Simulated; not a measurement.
Q: Rf+, configuration [Rn] 5f14 6d3 (not the ground configuration). Method: Dirac Kohn-Sham, PBEsol, spin-unpolarised, spherical densities, finite nucleus; open shells fill j = l - 1/2 first; Fermi nuclear charge, rms radius 5.95 fm (estimated from 0.836 A^(1/3) + 0.57 fm); computed with a radial shooting solver on a logarithmic mesh with Libxc functionals. Some entries of the table are withheld. Estimate them.

| orbital | occ. | eigenvalue (hartree) | <1/r> (bohr^-1) | r(max) (bohr) |
|---|---|---|---|---|
| 1s1/2 | 2 | -5772.517 | 155.7 | 0.006359 |
| 2s1/2 | 2 | -1132.652 | 40.67 | 0.03979 |
| 2p1/2 | 2 | -1099.337 | 40.86 | 0.02713 |
| 2p3/2 | 4 | -835.1863 | 26.31 | 0.03777 |
| 3s1/2 | 2 | -296.8085 | 14.52 | 0.1134 |
| 3p1/2 | 2 | -280.9822 | 14.48 | (1) |
| 3p3/2 | 4 | -218.2115 | 10.61 | (2) |
| 3d3/2 | 4 | -193.3443 | 10.51 | 0.09487 |
| 3d5/2 | 6 | -181.6798 | 9.847 | 0.1002 |
| 4s1/2 | 2 | -80.97492 | 6.222 | 0.2511 |
| 4p1/2 | 2 | -73.46323 | 6.125 | (3) |
| 4p3/2 | 4 | -56.12295 | 4.801 | (4) |
| 4d3/2 | 4 | -44.31638 | 4.631 | 0.2709 |
| 4d5/2 | 6 | -41.31559 | 4.395 | 0.2813 |
| 4f5/2 | 6 | -25.75696 | 4.168 | 0.2329 |
| 4f7/2 | 8 | -24.90420 | 4.079 | 0.2373 |
| 5s1/2 | 2 | -19.30769 | 2.847 | 0.5064 |
| 5p1/2 | 2 | -16.11095 | 2.738 | 0.5144 |
| 5p3/2 | 4 | -11.45313 | 2.224 | 0.5905 |
| 5d3/2 | 4 | -6.78300 | 2.007 | 0.6196 |
| 5d5/2 | 6 | -6.10264 | 1.910 | 0.6428 |
| 6s1/2 | 2 | -3.00082 | 1.189 | 1.049 |
| 6p1/2 | 2 | -2.00762 | 1.064 | 1.126 |
| 6p3/2 | 4 | -1.26354 | 0.8362 | 1.348 |
| 5f5/2 | 6 | -0.87770 | 1.425 | 0.7353 |
| 5f7/2 | 8 | -0.76821 | 1.380 | 0.7511 |
| 7s1/2 | 0 | -0.40916 | 0.4004 | 2.714 |
| 6d3/2 | 3 | -0.29953 | 0.5155 | 1.875 |
| 6d5/2 | 0 | -0.26465 | 0.4731 | 2.022 |
| 7p1/2 | 0 | -0.24958 | 0.3161 | 3.337 |
| 7p3/2 | 0 | -0.19310 | 0.2592 | 4.094 |

A: 
(1) 3p1/2 r(max) (bohr): 0.1039
(2) 3p3/2 r(max) (bohr): 0.1247
(3) 4p1/2 r(max) (bohr): 0.2457
(4) 4p3/2 r(max) (bohr): 0.2846

The calculation behind this took 0.25 s of wall time on one thread (processor not recorded).
